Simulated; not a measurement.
The numbers below are computed, except where a source is named.
Species: Th XX. Configuration: [Xe] 4f14 5d1 6s2 (not the ground configuration).

Code: a radial shooting solver on a logarithmic mesh with Libxc functionals. Model: Dirac Kohn-Sham, LDA (Slater exchange, Perdew-Wang correlation), spin-unpolarised, spherical densities, finite nucleus; open shells are shared between the two j in proportion to 2j + 1; Fermi nuclear charge, rms radius 5.7848 fm.

Energy parts (hartree):
| part | energy |
|---|---|
| total | -26377.2203 |
| kinetic | 31916.9473 |
| electron-nucleus | -66648.5805 |
| Hartree | 8783.7757 |
| exchange-correlation | -429.3628 |

Orbitals (lengths in bohr, moments of r in powers of bohr; <r^-3> diverges for s and p1/2; r(90%) holds 90 % of the orbital's charge):
orbital  occ.  eigenvalue (hartree)  r(90%)   <1/r>      <r^2>  <r^-3>  small-component weight
1s1/2       2             -4042.596  0.0261   117.7  0.0002791       -                1.21e-01
2s1/2       2             -761.5649  0.0924   29.63   0.004124       -                2.84e-02
2p1/2       2             -735.2986  0.0801   29.62   0.002851       -                2.85e-02
2p3/2       4             -609.2648  0.0933   22.21   0.004017   32610                2.43e-02
3s1/2       2             -202.0958   0.225   10.82    0.02665       -                9.71e-03
3p1/2       2             -189.9916   0.216   10.74    0.02396       -                9.68e-03
3p3/2       4             -161.0915   0.241   8.778    0.03010    8019                8.44e-03
3d3/2       4             -141.4590   0.216   8.685    0.02263    1425                8.34e-03
3d5/2       6             -135.5150   0.223   8.281    0.02428    1111                8.03e-03
4s1/2       2             -61.75466   0.474   4.647     0.1237       -                3.51e-03
4p1/2       2             -56.30286   0.477   4.544     0.1235       -                3.42e-03
4p3/2       4             -48.78564   0.527   3.868     0.1511    2107                2.94e-03
4d3/2       4             -39.96374   0.536   3.693     0.1508   350.7                2.74e-03
4d5/2       6             -38.56291   0.551   3.552     0.1595   266.3                2.63e-03
4f5/2       6             -26.96960   0.560   3.289     0.1528   65.30                2.30e-03
4f7/2       8             -26.60682   0.567   3.236     0.1570   61.34                2.25e-03
5s1/2       2             -24.17325   0.939   2.143     0.4999       -                1.22e-03
5p1/2       2             -21.98262   0.973   2.052     0.5329       -                1.14e-03
5p3/2       4             -19.97421    1.06   1.823     0.6308   575.3                1.01e-03
5d3/2     0.4             -16.57662    1.14   1.667     0.7272   87.90                8.77e-04
5d5/2     0.6             -16.22659    1.17   1.623     0.7588   67.38                8.50e-04
5f5/2       0             -12.20795    1.34   1.391     0.9772   14.12                6.57e-04
5f7/2       0             -12.12973    1.35   1.378     0.9926   13.38                6.49e-04
6s1/2       2             -12.65149    1.64   1.177      1.572       -                5.41e-04
6p1/2       0             -11.70280    1.71   1.128      1.706       -                5.11e-04
6p3/2       0             -10.94037    1.82   1.037      1.939   223.8                4.70e-04
7s1/2       0              -7.80464    2.55  0.7520      3.870       -                3.08e-04

The highest occupied level is 6s1/2 at -344.26 eV. The density falls to 0.001 e/bohr^3 at r = 2.18 bohr. The electron density at the nucleus is 5.198e+06 e/bohr^3. Summed over all electrons, <r^2> = 13.80 bohr^2, which gives a Langevin (diamagnetic) susceptibility term of -10.9 x 10^-6 cm^3/mol.

Run time: the run behind this took 0.22 s on one thread (processor not recorded).
